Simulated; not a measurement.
Basis-set extrapolation for CH₄O₂SSi (`O=C(S)O[SiH3]`) (PBE0-D4/def2-TZVP geometry, frozen core). Multiplicity 1, RHF reference.

```json
{"": "HF", "def2-TZVPP": "-876.543295", "def2-QZVPP": "-876.572509"}
{"": "MP2 correlation", "def2-TZVPP": "-0.915507", "def2-QZVPP": "-0.988147"}
{"": "CCSD(T) correlation", "def2-TZVPP": "-0.991502", "def2-QZVPP": "not run"}
```

Energies in hartree. Use E(X) = E(∞) + A·exp(−7.88·√X) for Hartree–Fock and E(X) = E(∞) + B·X^(−2.97) for correlation, with X = 3 and 4, and add CCSD(T) minus MP2 of the smaller set to the MP2 limit.

Q: What is the CCSD(T) energy at the basis-set limit?

A: HF limit: -876.572509 + (-0.029214) × 0.13774 = -876.57653. MP2 limit: -0.988147 + (-0.072640) × 0.74074 = -1.04195. Higher-order term: -0.991502 − (-0.915507) = -0.07600. Total: -877.69448 hartree, 4.35 eV below CCSD(T)/def2-TZVPP.

Wall times of runs on this molecule (9 atoms): PBE0-D4/def2-TZVPP single point, 2.4 s; PBE0-D4/def2-TZVP vibrational analysis, 92 s. They ran on 4 threads of Arm Neoverse V2. The hosts were shared, so the times are rough. The program was a development build.
